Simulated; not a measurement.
One change: `O=CO[SiH2]F` becomes `F[SiH2]O[SiH2]F`.

PBE0-D4/def2-TZVP geometries, multiplicity 1. Each molecule was computed in one conformer, which needn't be the lowest.

| property | `O=CO[SiH2]F` |
| --- | --- |
| HOMO–LUMO gap (PBE/def2-TZVPP) / eV | 5.26 |
| size of the dipole moment (ωB97M-V/def2-TZVPP) / D | 2.27 |
| HOMO energy (PBE0/def2-TZVPP) / eV | -8.79 |
| HOMO–LUMO gap (B3LYP/def2-TZVPP) / eV | 7.55 |
| HOMO energy (B3LYP/def2-TZVPP) / eV | -8.54 |
| LUMO energy (ωB97M-V/def2-TZVPP) / eV | 1.49 |

(1) What does the change do to each property? (Best estimate.)

Answers

(1) Computed: 
```json
{"property": "HOMO–LUMO gap (PBE/def2-TZVPP) / eV", "`F[SiH2]O[SiH2]F`": "7.40", "shift": "2.14"}
{"property": "size of the dipole moment (ωB97M-V/def2-TZVPP) / D", "`F[SiH2]O[SiH2]F`": "1.39", "shift": "-0.88"}
{"property": "HOMO energy (PBE0/def2-TZVPP) / eV", "`F[SiH2]O[SiH2]F`": "-9.40", "shift": "-0.61"}
{"property": "HOMO–LUMO gap (B3LYP/def2-TZVPP) / eV", "`F[SiH2]O[SiH2]F`": "9.33", "shift": "1.78"}
{"property": "HOMO energy (B3LYP/def2-TZVPP) / eV", "`F[SiH2]O[SiH2]F`": "-9.20", "shift": "-0.66"}
{"property": "LUMO energy (ωB97M-V/def2-TZVPP) / eV", "`F[SiH2]O[SiH2]F`": "2.06", "shift": "0.57"}
```

With PBE0 the HOMO falls by 0.61 eV and the LUMO rises by 1.06 eV, so the gap widens by about 1.67 eV. PBE moves the HOMO by -0.82 eV and ωB97M-V by -0.45 eV. The zero-point energy changes by 3.0 kJ/mol with +3 modes. Dipoles are sizes alone; their direction can turn.

B3LYP here is the variant with VWN-RPA as its local correlation; programs differ in this.

Wall times of runs on species here (8 to 9 atoms): PBE0-D4/def2-TZVPP single point (2 runs), 2.6 to 3.9 s each; B97M-V/def2-TZVPP single point (2 runs), 10 to 12 s each; wB97M-V/def2-TZVPP single point (2 runs), 11 to 16 s each; PBE0-D4/def2-TZVP relaxation (2 runs), 28 to 38 s each; PBE0-D4/def2-TZVP vibrational analysis (2 runs), 1.7 to 2.6 min each. They ran on 2 to 4 threads of Arm Neoverse V2 (where recorded). Some hosts were shared, and the program was a development build.
